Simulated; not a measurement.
Values are calculated unless marked as measured or tabulated.
Species: Cm IV. Configuration: [Hg] 5f7 6p5 7s1 (not the ground configuration). Code: a radial shooting solver on a logarithmic mesh with Libxc functionals. Model: scalar-relativistic Kohn-Sham, r2SCAN, spin-polarised, spherical densities, finite nucleus; open shells are filled with parallel spins first (spin-orbit coupling, left out, can overturn this in heavy ions); meta-GGA in the generalised Kohn-Sham scheme; Fermi nuclear charge, rms radius 5.8153 fm.

Local quantities along the radius. ELF = 1/(1 + alpha^2) is the electron localisation function; alpha = (tau - tau_W)/tau_unif compares the Pauli kinetic energy density with that of the uniform gas (summed over spins). tau is taken from the large components.

r (bohr),ELF,alpha
0.0006093,1.000,0.01654
0.000715,1.000,0.01755
0.0008324,1.000,0.01870
0.0009768,1.000,0.02017
0.001137,1.000,0.02186
0.001324,0.999,0.02394
0.001554,0.999,0.02665
0.001809,0.999,0.02991
0.002122,0.999,0.03430
0.002471,0.998,0.03974
0.0029,0.998,0.04735
0.003376,0.997,0.05717
0.00393,0.995,0.07072
0.004611,0.992,0.09107
0.005369,0.986,0.1194
0.0063,0.974,0.1644
0.007334,0.950,0.2302
0.008538,0.901,0.3321
0.01002,0.801,0.4986
0.01166,0.652,0.7314
0.01369,0.479,1.043
0.01594,0.367,1.314
0.01855,0.336,1.406
0.02177,0.392,1.245
0.02534,0.513,0.9735
0.02974,0.651,0.7329
0.03462,0.731,0.6073
0.04063,0.741,0.5909
0.0473,0.671,0.7004
0.05507,0.522,0.9578
0.06462,0.375,1.291
0.07523,0.361,1.329
0.08828,0.492,1.016
0.1028,0.645,0.7414
0.1196,0.704,0.6481
0.1404,0.621,0.7816
0.1635,0.416,1.184
0.1918,0.311,1.488
0.2233,0.446,1.115
0.2621,0.654,0.7271
0.3051,0.716,0.6296
0.3552,0.635,0.7583
0.4168,0.412,1.194
0.4852,0.298,1.534
0.5694,0.448,1.111
0.6629,0.625,0.7752
0.7717,0.631,0.7648
0.9056,0.530,0.9411
1.054,0.454,1.097
1.237,0.469,1.065
1.44,0.524,0.9526
1.677,0.523,0.9557
1.968,0.414,1.189
2.291,0.267,1.656
2.688,0.199,2.003
3.129,0.280,1.604
3.672,0.525,0.9502
4.275,0.704,0.6477
4.977,0.785,0.5227
5.84,0.781,0.5293
6.799,0.654,0.7273
7.979,0.339,1.395

On this mesh the ELF has minima near r = 0.019, 0.075, 0.19, 0.49, 1.1, 2.7 bohr, which separate the shells, and maxima near 0.041 (0.74), 0.12 (0.70), 0.31 (0.72), 0.77 (0.63), 1.4 (0.52), 5.0 (0.79).

Cost: the run behind this took 0.36 s (wall time) on one thread (processor not recorded).
